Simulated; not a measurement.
`[NH2][In]([NH2])[Cl]`. The species carries charge 0 and has multiplicity 1. In: def2 effective core potential.

Z-matrix (Å, degrees):
```
N
In 1 2.009
H 1 1.011 2 114.5
H 1 1.010 2 116.6 3 129.0
N 2 2.009 1 129.2 3 -158.1
Cl 2 2.335 1 115.4 3 21.9
H 5 1.010 2 116.6 1 -29.1
H 5 1.011 2 114.5 1 -158.1
```

(1) What are the harmonic wavenumbers in cm⁻¹ at PBE0-D4/def2-TZVP (finite differences of forces, unscaled)? (Best estimate.)

(2) Is this a minimum?

(3) Give the ideal-gas thermochemistry at 298.15 K and 1 bar (rigid rotor, harmonic oscillator; point group C2, symmetry number 2).

(4) And at 400, 500, 600, 800 and 1000 K?

(5) Rotational constants (cm⁻¹)?

Answers

(1) The program gave: 103, 109, 136, 240, 270, 355, 433, 453, 609, 638, 781, 823, 1553, 1555, 3561, 3562, 3664, 3664.

(2) Yes, all 18 modes are real.

(3) Zero-point energy 134.7 kJ/mol; H(298) − E = 156.2 kJ/mol; entropy 353.2 J/(mol·K), of which translation 173.8, rotation 108.5, vibration 71.0; G(298) − E = 50.9 kJ/mol.

(4) 
```json
{"T (K)": "400", "H − E (kJ/mol)": "167.4", "S (J/mol/K)": "385.6", "G − E (kJ/mol)": "13.2"}
{"T (K)": "500", "H − E (kJ/mol)": "179.4", "S (J/mol/K)": "412.4", "G − E (kJ/mol)": "-26.7"}
{"T (K)": "600", "H − E (kJ/mol)": "192.1", "S (J/mol/K)": "435.5", "G − E (kJ/mol)": "-69.2"}
{"T (K)": "800", "H − E (kJ/mol)": "219.0", "S (J/mol/K)": "474.0", "G − E (kJ/mol)": "-160.2"}
{"T (K)": "1000", "H − E (kJ/mol)": "247.4", "S (J/mol/K)": "505.7", "G − E (kJ/mol)": "-258.3"}
```

(5) 0.1489, 0.08231, 0.05318.

Wall-clock times of runs on this molecule (8 atoms): PBE0-D4/def2-TZVP relaxation, 28 s; PBE0-D4/def2-TZVP vibrational analysis, 2.5 min. They ran on 4 threads of Arm Neoverse N1. The hosts were shared, and the program was a development build.
